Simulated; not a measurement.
The chlorine ion Cl4+, 13 electrons, occupied as [Ne] 3s2 3p1 (the NIST ground configuration). Method: scalar-relativistic Kohn-Sham, exchange-only B88, spin-polarised, spherical densities, point nucleus; open shells are filled with parallel spins first; computed with a radial shooting solver on a logarithmic mesh with Libxc functionals.

Unscreened Slater integrals over Kohn-Sham orbitals (cm^-1). They are taken over the spin-up orbitals. Empty in this configuration: 3d.

F0(3p,3p): 136770
F2(3p,3p): 70069
F0(3p,3s): 141120
G1(3p,3s): 94768
F0(3p,2p): 184240
F2(3p,2p): 35899
G0(3p,2p): 14879
G2(3p,2p): 15075
F0(3p,2s): 181470
G1(3p,2s): 11458
F0(3p,3d): 128820
F2(3p,3d): 64531
G1(3p,3d): 80309
G3(3p,3d): 49713
F0(3s,3s): 146000
F0(3s,2p): 192710
G1(3s,2p): 16169
F0(3s,2s): 190590
G0(3s,2s): 12902
F0(3s,3d): 132680
G2(3s,3d): 62479
F0(2p,2p): 497150
F2(2p,2p): 230750
F0(2p,2s): 468050
G1(2p,2s): 276230
F0(2p,3d): 162570
F2(2p,3d): 27993
G1(2p,3d): 18563
G3(2p,3d): 10461
F0(2s,2s): 448850
F0(2s,3d): 162310
G2(2s,3d): 15534
F0(3d,3d): 122570
F2(3d,3d): 61339
F4(3d,3d): 39233

Derived for the open shells (J is the average intra-shell exchange parameter used in DFT+U). 3p: J = F2/5 = 14010 cm^-1.

Cost: the run behind this took 0.11 s on one thread (processor not recorded).
